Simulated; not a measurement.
Reactions of CH₄FN, SMILES `NCF`.

Isolated molecules relaxed with PBE0-D4/def2-TZVP; ΔE leaves out vibrations. CBS: MP2 limit from def2 TZ/QZ plus the TZ coupled-cluster correction, frozen cores. This one scheme is used for every species, atoms too. Functionals use def2-TZVPP. B3LYP here is the variant with VWN-RPA as its local correlation; programs differ in this. Open shells (•) are unrestricted, without spin–orbit coupling. Spin–orbit coupling would lower the free atoms: a little for C, F. For Ge outer-core shells are correlated without core-valence functions, so the limit isn't a true one: a few kJ/mol of doubt a bond, and 10 to 20 or more in all where bonds break to atoms. Scalar relativity is left out up to krypton. One conformer a species, not always the lowest.

| reaction | ωB97X-V (kJ/mol) | PBE0-D4 (kJ/mol) | B3LYP-D4 (kJ/mol) | CCSD(T)/CBS(def2) (kJ/mol) |
| --- | --- | --- | --- | --- |
| `NCF` → C• + F• + 4 H• + N• | 2517 | 2511 | 2518 | 2508 |
| `NCF` + `OCF` → `NCOCF` + H–F | 8 | 6 | 9 | -2 |
| `NCF` + CH₃SH → `CSCF` + NH₃ | 4 | 2 | 3 | -1 |
| `NCF` + `[OH][GeH3]` → `NC[O][GeH3]` + H–F | 17 | 13 | 16 | 7 |
| `NCF` + `O=CO` → `O=COCF` + NH₃ | 25 | 29 | 27 | 23 |
| `NCF` → `[CH2]N`• + F• | 488 | 476 | 473 | 493 |
| `NCF` → `[CH]F` + NH₃ | 379 | 397 | 373 | 368 |

Largest T1 diagnostic: 0.018, for `[CH]F`.

Wall-clock times of runs on species here (2 to 11 atoms): PBE0-D4/def2-TZVPP single point (13 runs), 0.15 to 3.5 s each; PBE0-D4/def2-TZVP vibrational analysis (10 runs), 1.2 s to 2.3 min each. They ran on 2 to 4 threads of various AMD EPYC, Arm Neoverse and Intel Xeon processors (where recorded). Some hosts were shared, so the times are rough. The program was a development build.
